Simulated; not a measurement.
Harmonic frequencies (cm⁻¹) at PBE0-D4/def2-TZVP from the program: 99, 133, 233, 261, 316, 342, 374, 613, 634, 739, 1035, 1165, 1307, 2169, 3780.

Each molecule was computed in one conformer, which needn't be the lowest.

Task: Which molecule is it?
A. `OC(F)(Br)[TeH]`
B. `F[B]1[O][GaH]1`
C. `FC1(F)NCN1`
D. `[Cl][GeH2][SiH2]Br`

Result: A.

Wall times of runs on species here: PBE0-D4/def2-TZVP vibrational analysis (4 runs), 67 s to 2.3 min each. They ran on 2 to 4 threads of Arm Neoverse V1 (where recorded). Some shared hosts; development build.
